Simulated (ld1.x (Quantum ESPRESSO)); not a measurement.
# Tl: RRKJ pseudisation with PBEsol, scalar-relativistic reference atom.

Input for ld1.x (Quantum ESPRESSO) 7.5:

```
&input
   title='Tl', zed=81., rel=1, dft='PBESOL', iswitch=3,
   config='[Xe] 4f14 5d10 6s0 6p0',
   nld=3, rlderiv=2.75, eminld=-5.0, emaxld=5.0, deld=0.02
 /
 &inputp
   pseudotype=2, tm=.false., lloc=-2, rcloc=2.20,
   nlcc=.true., rcore=1.15,
   file_pseudopw='Tl.UPF', file_wfcaegen='ae.wfc', file_wfcncgen='nc.wfc', file_beta='beta', file_chi='chi'
 /
3
6S  1  0   0.00   0.00  1.60  1.60  0.0
6P  2  1   0.00   0.00  2.55  2.55  0.0
5D  3  2  10.00   0.00  2.05  2.05  0.0
 &test
   configts(1)='5d10 6s0 6p0'
 /
```

Command:

```bash
ld1.x < Tl.in > Tl.out
```

Output (shortened: banner, matrices, multipoles, cross overlaps and the repeated all-electron block are left out):

```
[... start of the log left out ...]
     s(5S/5S) =  1.000000  <r> =   0.8767  <r2> =    0.8615  r(max) =   0.8030
     s(5P/5P) =  1.000000  <r> =   1.0060  <r2> =    1.1421  r(max) =   0.9099
     s(4D/4D) =  1.000000  <r> =   0.4399  <r2> =    0.2234  r(max) =   0.3938
     s(4F/4F) =  1.000000  <r> =   0.4677  <r2> =    0.2629  r(max) =   0.3563
     s(5D/5D) =  1.000000  <r> =   1.3399  <r2> =    2.0767  r(max) =   1.1113
     s(6S/6S) =  1.000000  <r> =   2.1693  <r2> =    5.2579  r(max) =   1.9504
     s(6P/6P) =  1.000000  <r> =   2.6762  <r2> =    8.0109  r(max) =   2.3823

     ------------------------ End of All-electron run ------------------------

     --------------------- Generating NC pseudopotential ---------------------

      Generating local potential from pseudized AE potential:
      Matching radius rcloc =   2.2000
      Enforcing V''(0)=0 (lloc=-2)

      Local pseudo, rcloc= 2.183 Estimated cut-off energy=     6.44 Ry

      Computing core charge for nlcc:

       r > 1.15 : true rho core
       r < 1.15 : rho core = a sin(br)/r    a=  14.00  b=   2.26

      Integrated core pseudo-charge :   9.78
     Message from routine compute phi:
     negative determinant

      ld=   0.791236 f2ae  2.197440 faenor  0.192344
           0        1282        1281   100.03807317994301

 %%%%%%%%%%%%%%%%%%%%%%%%%%%%%%%%%%%%%%%%%%%%%%%%%%%%%%%%%%%%%%%%%%%%%%%%%%%%%%
     Error in routine compute_chi (1):
     n is too large
 %%%%%%%%%%%%%%%%%%%%%%%%%%%%%%%%%%%%%%%%%%%%%%%%%%%%%%%%%%%%%%%%%%%%%%%%%%%%%%

     stopping ...
```

The run stopped because the Bessel-function wave could not be built (negative determinant in compute_phi), and the routine for χ then failed on it.

The run took about 0.13 s on one core of a shared server CPU.
